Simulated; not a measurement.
Results of a calculation; reference values are marked as such.
Ionisation ladder of strontium, from Sr19+ to Sr31+. Each ion is in the ground configuration listed by NIST, and IE = E(next ion) - E(this ion). Level of theory: scalar-relativistic Kohn-Sham, BLYP, spin-polarised, spherical densities, finite nucleus; open shells are filled with parallel spins first (spin-orbit coupling, left out, can overturn this in heavy ions); Fermi nuclear charge, rms radius 4.224 fm (a radial shooting solver on a logarithmic mesh with Libxc functionals).

Sr19+: configuration [Ar] 3d1; E (hartree) -2979.38087; IE, Delta-SCF (eV) 774.62; <r> HOMO (bohr) 0.398; IE, NIST (eV) 774; kind theory; error (eV) +0.6
Sr20+: configuration [Ar]; E (hartree) -2950.91427; IE, Delta-SCF (eV) 937.92; <r> HOMO (bohr) 0.432; IE, NIST (eV) 932; kind semi-emp.; error (eV) +5.9
Sr21+: configuration [Ne] 3s2 3p5; E (hartree) -2916.44635; IE, Delta-SCF (eV) 988.39; <r> HOMO (bohr) 0.427; IE, NIST (eV) 982; kind semi-emp.; error (eV) +6.3
Sr22+: configuration [Ne] 3s2 3p4; E (hartree) -2880.12372; IE, Delta-SCF (eV) 1038.7; <r> HOMO (bohr) 0.422; IE, NIST (eV) 1038; kind semi-emp.; error (eV) +0.7
Sr23+: configuration [Ne] 3s2 3p3; E (hartree) -2841.95343; IE, Delta-SCF (eV) 1105.8; <r> HOMO (bohr) 0.417; IE, NIST (eV) 1105; kind semi-emp.; error (eV) +0.8
Sr24+: configuration [Ne] 3s2 3p2; E (hartree) -2801.31739; IE, Delta-SCF (eV) 1159.2; <r> HOMO (bohr) 0.413; IE, NIST (eV) 1165; kind semi-emp.; error (eV) -5.8
Sr25+: configuration [Ne] 3s2 3p1; E (hartree) -2758.71927; IE, Delta-SCF (eV) 1212.0; <r> HOMO (bohr) 0.409; IE, NIST (eV) 1211; kind semi-emp.; error (eV) +1.0
Sr26+: configuration [Ne] 3s2; E (hartree) -2714.17808; IE, Delta-SCF (eV) 1333.2; <r> HOMO (bohr) 0.417; IE, NIST (eV) 1333; kind semi-emp.; error (eV) -0.2
Sr27+: configuration [Ne] 3s1; E (hartree) -2665.18498; IE, Delta-SCF (eV) 1391.9; <r> HOMO (bohr) 0.413; IE, NIST (eV) 1387.2; kind semi-emp.; error (eV) +4.7
Sr28+: configuration [Ne]; E (hartree) -2614.03242; IE, Delta-SCF (eV) 3367.0; <r> HOMO (bohr) 0.147; IE, NIST (eV) 3345; kind semi-emp.; error (eV) +22.3
Sr29+: configuration [He] 2s2 2p5; E (hartree) -2490.29720; IE, Delta-SCF (eV) 3516.9; <r> HOMO (bohr) 0.145; IE, NIST (eV) 3497; kind semi-emp.; error (eV) +19.9
Sr30+: configuration [He] 2s2 2p4; E (hartree) -2361.05317; IE, Delta-SCF (eV) 3665.4; <r> HOMO (bohr) 0.144; IE, NIST (eV) 3664; kind semi-emp.; error (eV) +1.4
Sr31+: configuration [He] 2s2 2p3; E (hartree) -2226.35233; IE, Delta-SCF (eV) 3869.3; <r> HOMO (bohr) 0.141; IE, NIST (eV) 3830; kind semi-emp.; error (eV) +39.3

Reference values: NIST Atomic Spectra Database (exp. = measured, semi-emp. = semi-empirical, theory = theoretical value adopted there). Errors are taken from the NIST values before rounding. The ionisation energy per charge of the ion left behind rises most, in proportion, at Sr28+ ([Ne]), from 49.712 to 116.10 eV. Against the entries that are not theoretical the mean signed error is +0.3 % and the largest +1.0 %. Open shells are spherical and high-spin; term and fine-structure splittings are not resolved.

Timing: 14 timed runs behind this needed 0.06 to 2.7 s of wall time each (median 0.1 s), on one thread (processor not recorded).
